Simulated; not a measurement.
Program: an electronic-structure code.

Input:

```yaml
crystal:
  periodic: [false, false, false]
  atoms:
    - { symbol: Ga, position_ang: [0.481331, -0.001758, 0.017337] }
    - { symbol: O, position_ang: [0.783833, -0.155826, 1.779133] }
    - { symbol: H, position_ang: [-0.007928, -0.237556, 2.325844] }
    - { symbol: H, position_ang: [1.795967, 0.12837, -0.813176] }
    - { symbol: H, position_ang: [0.631331, 0.098242, 0.017337] }
basis:
  gaussian: { orbitals: def2-SVP }
hamiltonian:
  xc: b3lyp
  dispersion: d4
neb:
  order_check: false
  images: 5
  f_tol: 0.5
  max_iterations: 8
  final_atoms:
    - { symbol: Ga, position_ang: [-0.11817909, 0.25862708, -1.01794166] }
    - { symbol: O, position_ang: [1.05711107, 0.11797103, 1.02645077] }
    - { symbol: H, position_ang: [0.5463262, -0.36181531, 1.69327697] }
    - { symbol: H, position_ang: [1.97095738, -0.19223206, 1.09108131] }
    - { symbol: H, position_ang: [-1.41091656, -0.10395173, 0.03553361] }
  initial_path: idpp
```

Launched with:

```bash
$ dft run input.yaml --threads 1 --pin off --max-ram 2048MiB --backend cpu --events-out ev --progress --plain --runs-dir out
```

What happens when this is run, and what is wrong with the input?

The last atom was typed 0.18 Å from the first. The program accepted the input, but its numbers aren't properties of this system. The run ended unconverged.

```
WARN: NEB end point (image 0): max|allowed force component| = 7.391e3 eV/Å (the criterion of neb.relax_end_points is 1.000e-1). That is over neb.f_tol: it is no minimum, so the barrier can be far off. Relax it first
NEB end point (image 6): max|allowed force component| = 1.433e-2 eV/Å (the criterion of neb.relax_end_points is 1.000e-1)
NEB iter   1: max|band force component| = 5.592e2 eV/Å  barrier→ = 0.0000 eV  barrier← = 845.7075 eV  Δτ_max = 0.2000 Å  (184 SCF iters)
NEB iter   2: max|band force component| = 9.699e1 eV/Å  barrier→ = 0.0000 eV  barrier← = 845.7075 eV  Δτ_max = 0.2000 Å  (162 SCF iters)
NEB iter   3: max|band force component| = 7.597e1 eV/Å  barrier→ = 0.0000 eV  barrier← = 845.7075 eV  Δτ_max = 0.2000 Å  (156 SCF iters)
NEB iter   4: max|band force component| = 2.397e1 eV/Å  barrier→ = 0.0000 eV  barrier← = 845.7075 eV  Δτ_max = 0.2000 Å  (156 SCF iters)
NEB iter   5: max|band force component| = 9.411e0 eV/Å  barrier→ = 0.0000 eV  barrier← = 845.7075 eV  Δτ_max = 0.2000 Å  (142 SCF iters)
NEB iter   6: max|band force component| = 4.862e0 eV/Å  barrier→ = 0.0000 eV  barrier← = 845.7075 eV  Δτ_max = 0.1967 Å  (140 SCF iters)
NEB iter   7: max|band force component| = 5.221e0 eV/Å  barrier→ = 0.0000 eV  barrier← = 845.7075 eV  Δτ_max = 0.1000 Å  (141 SCF iters)
NEB iter   8: max|band force component| = 3.836e0 eV/Å  barrier→ = 0.0000 eV  barrier← = 845.7075 eV  Δτ_max = 0.0500 Å  (137 SCF iters)
Error: NEB band did not converge after 8 iterations: max|band force component| = 3.84e0 eV/Å (threshold 5.0e-1); raise `neb.max_iterations` in a new run, which can start from the last band evaluated (`neb.initial_path`, with `crystal.atoms` and `neb.final_atoms` set to its first and last images), …
```

Run time: the B3LYP-D4/def2-SVP path search behind this (5 atoms in its input) lasted 66 s of wall time on one thread of Arm Neoverse V1, with a peak memory of 0.12 GiB. The host was shared with other jobs. The program was a development build.
